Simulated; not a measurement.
Reaction (substitution at a C–C bond): `CC(C)(N)O` + `NC[SiH3]` → `CNC[SiH3]` + `CC(N)O`

Isolated molecules relaxed with PBE0-D4/def2-TZVP; ΔE leaves out vibrations. CCSD(T)/CBS adds triple-zeta CCSD(T) − MP2 to the extrapolated MP2 energy (def2 sets, frozen cores). Functionals use def2-TZVPP. B3LYP here is the variant with VWN-RPA as its local correlation; programs differ in this. HSE06 is defined as in plane-wave codes. One conformer a species, not always the lowest.

```csv
level,ΔE (kJ/mol),difference from CCSD(T)/CBS
LDA (SPW92),21.6,-5.6
PBE-D4,19.0,-8.2
revPBE-D4,20.1,-7.1
BLYP-D4,16.8,-10.4
r2SCAN-D4,24.2,-3.0
B97M-V,26.7,-0.5
PBE0-D4,21.3,-5.9
B3LYP-D4,18.5,-8.7
r2SCANh-D4,24.4,-2.8
HSE06-D4,21.0,-6.2
CAM-B3LYP-D4,19.5,-7.7
ωB97X-V,22.5,-4.7
ωB97M-V,24.9,-2.3
B2PLYP,19.7,-7.5
PBE-QIDH,24.0,-3.2
PBE,16.8,-10.4
revPBE,14.4,-12.8
BLYP,12.0,-15.2
r2SCAN,23.8,-3.4
B3LYP,15.1,-12.1
r2SCANh,23.9,-3.3
r2SCAN0,24.0,-3.2
HSE06,19.4,-7.8
BHLYP,17.8,-9.4
CAM-B3LYP,17.8,-9.4
LC-ωPBE,21.5,-5.7
RPA@PBE/def2-TZVPP,24.9,-2.3
HF/def2-SVP,11.0,-16.2
MP2/def2-SVP,24.0,-3.2
CCSD/def2-SVP,20.6,-6.6
CCSD(T)/def2-SVP,21.8,-5.4
HF/def2-TZVPP,16.9,-10.3
SCS-MP2/def2-TZVPP,24.4,-2.8
CCSD/def2-TZVPP,24.9,-2.3
CCSD(T)/def2-TZVPP,26.0,-1.2
HF/def2-QZVPP,16.8,-10.4
MP2/def2-QZVPP,28.1,0.9
SCS-MP2/def2-QZVPP,25.1,-2.1
HF/CBS(def2),16.8,-10.4
MP2/CBS(def2),28.6,1.4
CCSD(T)/CBS,27.2,0
```

Largest T1 diagnostic among the species: 0.010.

In def2-TZVPP, CCSD(T) changes the Hartree–Fock value by +9.1 kJ/mol (the triples alone add +1.1 kJ/mol) and MP2 changes it by +10.6 kJ/mol. Leaving LDA and LC-ωPBE aside and taking each functional with its dispersion term where it has one, the values spread over 9.9 kJ/mol, from BLYP-D4 to B97M-V. LDA lies +4.8 kJ/mol from PBE without D4. At CCSD(T), def2-SVP lies −5.4 kJ/mol from the extrapolated value and def2-TZVPP −1.2 kJ/mol.

CCSD(T)/CBS has its own doubt, a few kJ/mol and more with outer-core shells, so smaller differences from it don't rank the levels.

Wall-clock times of runs on species here (10 to 14 atoms): revPBE-D4/def2-TZVPP single point (4 runs), 1.6 to 3.9 s each; LC-wPBE/def2-TZVPP single point (4 runs), 2 to 3.6 s each; CCSD(T)/def2-SVP single point (4 runs), 1.5 to 11 s each; wB97X-V/def2-TZVPP single point (4 runs), 5.5 to 11 s each; MP2/def2-QZVPP single point (4 runs), 14 to 58 s each; PBE0-D4/def2-TZVP vibrational analysis (4 runs), 81 s to 3.7 min each. They ran on 2 to 4 threads of various AMD EPYC and Arm Neoverse processors. The hosts were shared, so the times are rough. The program was a development build.
